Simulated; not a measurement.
Candidate structures and what became of them. TiCl3(OH). Multiplicity 1 throughout.

The numbers are results of B3LYP (VWN5)/def2-TZVP, restricted as run, not measurements.

```
                                          start  first stationary point          final structure  point group  ΔE (kcal/mol)
-  --------------------------------------------  ----------------------  -----------------------  -----------  -------------
A  square pyramidal with the centre at the apex                 minimum  same bonds, tetrahedral           Cs            0.0
B              square planar, trans Cl/Cl, Cl/O                 minimum  same bonds, tetrahedral           Cs            0.0
C         trigonal monopyramidal, O at the apex                 minimum  same bonds, tetrahedral           Cs            0.0
D  square pyramidal with the centre at the apex                 minimum  same bonds, tetrahedral           Cs            0.0
E                                   tetrahedral                 minimum  same bonds, tetrahedral           Cs            0.0
F              square planar, trans Cl/Cl, Cl/O                 minimum  same bonds, tetrahedral           Cs            0.0
G                           seesaw, trans Cl/Cl                 minimum  same bonds, tetrahedral           Cs            0.0
```

ΔE is the electronic energy of the final structure above the lowest one found. Bonds are judged by distance (1.2 times the sum of covalent radii, 1.32 for bridging hydrogen, 1.5 where pieces are held stiffly; atoms across a flat four-ring of two O, N, S or halogen bridges, and doubly bridged s-block atoms, are not joined). An optimiser finds the nearest stationary point, so a lower structure may exist.
